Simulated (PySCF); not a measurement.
## NaAt⁺: from constants to spectrum

UHF-CCSD(T) constants of NaAt⁺, ²Π (doublet), unpaired electrons π ↑ (Na cc-pVDZ, At cc-pVDZ-PP with ECP60; scalar-relativistic core potentials (PySCF 2.14); masses 22.9898 and 209.9871 u):

| Item | Value |
| --- | --- |
| ωe | 126.7 cm⁻¹ |
| ωexe | 1.01 cm⁻¹ |
| Be | 0.07587 cm⁻¹ |
| αe | 0.000717 cm⁻¹ |

Question: What force constant and bond length do these constants imply?

Answer: Reduced mass μred = 20.721 u; k = 5.8918×10⁻⁷·μred·ωe² (u, cm⁻¹, mdyn/Å) = 0.196 mdyn/Å; Re = √(16.8576/(μred·Be)) (u, cm⁻¹, Å) = 3.275 Å.

Question: Estimate the centrifugal constant D from the Kratzer relation and find the Dunham coefficient a1.

Answer: D = 4Be³/ωe² = 1.09e-07 cm⁻¹; a1 = −1 − αeωe/(6Be²) = -3.63.

Correlated steps freeze 5 core orbitals. Spin–orbit coupling is left out, which matters for elements this heavy, above all for dissociation energies. The state is the lowest determinant that a PBE0 search found; another state may lie lower at other levels.
